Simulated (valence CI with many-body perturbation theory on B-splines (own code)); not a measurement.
Hyperfine factors and g values of Bk56+

Level of theory: relativistic CI+MBPT: five valence electrons over a frozen Dirac-Fock core [Kr], a basis of 7 s, 7 p, 8 d, 6 f, 4 g, 1 h functions for each j, with the one-electron correlation potential Σ1 (screened to all orders), the two-electron term Σ2, the three-electron term Σ3, Breit, model QED; selected single and double excitations, second order for the rest, scaled by the run's own slope (own B-spline code, finite nucleus).

No measured spectrum was set against this ion. As an estimate, large intervals hold to a few tenths of a per cent, small ones and those within an open d or f shell to about a per cent. Excitations out of the core, of the other parity, are not computed and may begin above about 201 eV (a cautious bound); beyond it only levels of the ground parity were kept, without lifetimes.

A/g_I is the dipole constant over the nuclear g factor μ/I (μ in nuclear magnetons, uniformly magnetised nucleus), B/Q the quadrupole constant per barn. Both hold the static response of the core; the bare values leave it out. Large factors of s and p1/2 electrons are usually good to 5 to 10 %; those of open d and f shells near neutrality can be off by tens of per cent, and small factors of p3/2, d and f electrons come from cancelling terms and can be off by a factor of two or in sign, in half-filled shells by more. B is blank for J = 1/2, where it vanishes, and for nearly pure S terms. Energies count from the lowest level.

Levels are named by their leading jj configuration (3d3/2^4 stands for four electrons in 3d with j = 3/2), which in mixed levels can hold well under half, so a name can repeat and another be missing. Letters in brackets count levels of one name in rising energy.

```
                      Level  E (cm⁻¹)      g  A/g_I (MHz)  A/g_I bare  B/Q (MHz/b)  B/Q bare
      (4d3/2^4 4d5/2) J=5/2         0  1.232        27900       29300        61500     59100
(4d3/2^3 4d5/2^2) J=5/2 [a]    545520  1.321        14500       16400        19100     18200
(4d3/2^3 4d5/2^2) J=7/2 [a]    597550  1.170        31700       32600        71300     69000
(4d3/2^3 4d5/2^2) J=3/2 [a]    605910  1.117        43400       44100        54400     52600
   (4d3/2^3 4d5/2^2) J=11/2    608250  1.091        43500       43900        -9670     -9960
    (4d3/2^3 4d5/2^2) J=9/2    631600  1.128        38200       38800        68200     65800
(4d3/2^3 4d5/2^2) J=5/2 [b]    649410  1.120        39700       40300        -6850     -6520
(4d3/2^3 4d5/2^2) J=7/2 [b]    667360  1.057        48400       48600       -80100    -77400
    (4d3/2^3 4d5/2^2) J=1/2    670480  1.711       -27700      -23100                       
(4d3/2^3 4d5/2^2) J=3/2 [b]    753810  0.809        78000       76600       -76300    -73800
(4d3/2^2 4d5/2^3) J=5/2 [a]   1136500  1.343         8020       10000         2360      2300
(4d3/2^2 4d5/2^3) J=7/2 [a]   1179400  1.210        26900       28100        -1410     -1380
   (4d3/2^2 4d5/2^3) J=11/2   1185400  1.094        42000       42400          579       588
(4d3/2^2 4d5/2^3) J=9/2 [a]   1192300  1.143        35700       36400        -3770     -3660
(4d3/2^2 4d5/2^3) J=1/2 [a]   1211600  0.411       133000      129000                       
   (4d3/2^2 4d5/2^3) J=13/2   1212600  1.068        45600       45900        -13.4      12.6
(4d3/2^2 4d5/2^3) J=3/2 [a]   1220800  1.158        34400       35300          277       223
(4d3/2^2 4d5/2^3) J=5/2 [b]   1224200  1.019        51900       51800        -3890     -3720
(4d3/2^2 4d5/2^3) J=9/2 [b]   1252100  1.103        41100       41600          850       826
(4d3/2^2 4d5/2^3) J=7/2 [b]   1261700  0.983        56900       56600        -2100     -2030
(4d3/2^2 4d5/2^3) J=3/2 [b]   1268400  0.866        71800       70700         3930      3880
(4d3/2^2 4d5/2^3) J=5/2 [c]   1268500  1.053        47500       47600         3130      2970
(4d3/2^2 4d5/2^3) J=1/2 [b]   1297900  1.737       -40300      -35700                       
(4d3/2^2 4d5/2^3) J=7/2 [c]   1301900  1.028        51200       51200         1850      1770
(4d3/2^2 4d5/2^3) J=9/2 [c]   1341000  1.103        41100       41500        10900     10600
(4d3/2^2 4d5/2^3) J=3/2 [c]   1403900  1.179        31400       32400        -9390     -9140
(4d3/2^2 4d5/2^3) J=5/2 [d]   1427100  1.176        31500       32400         8250      8020
  (4d3/2 4d5/2^4) J=5/2 [a]   1781100  1.264        16800       18300       -22500    -21500
  (4d3/2 4d5/2^4) J=7/2 [a]   1826100  1.180        31000       32000       -76200    -73700
  (4d3/2 4d5/2^4) J=3/2 [a]   1837200  1.029        46400       46300       -55800    -53900
     (4d3/2 4d5/2^4) J=11/2   1837400  1.075        44000       44300         9250      9570
      (4d3/2 4d5/2^4) J=9/2   1864500  1.118        38500       39100       -76100    -73500
  (4d3/2 4d5/2^4) J=5/2 [b]   1884500  1.109        39500       40000        11900     11400
  (4d3/2 4d5/2^4) J=7/2 [b]   1899800  1.027        49800       49700        86700     83900
      (4d3/2 4d5/2^4) J=1/2   1922900  1.444       -19500      -17100                       
  (4d3/2 4d5/2^4) J=3/2 [b]   2001300  0.847        76800       75700        82900     80300
            (4d5/2^5) J=5/2   2463600  1.166        30000       30800       -72900    -70100
```

Timing: the run behind this took 6.4 min on one thread of Intel Xeon at 2.3 GHz. The host was shared, so the time is rough.
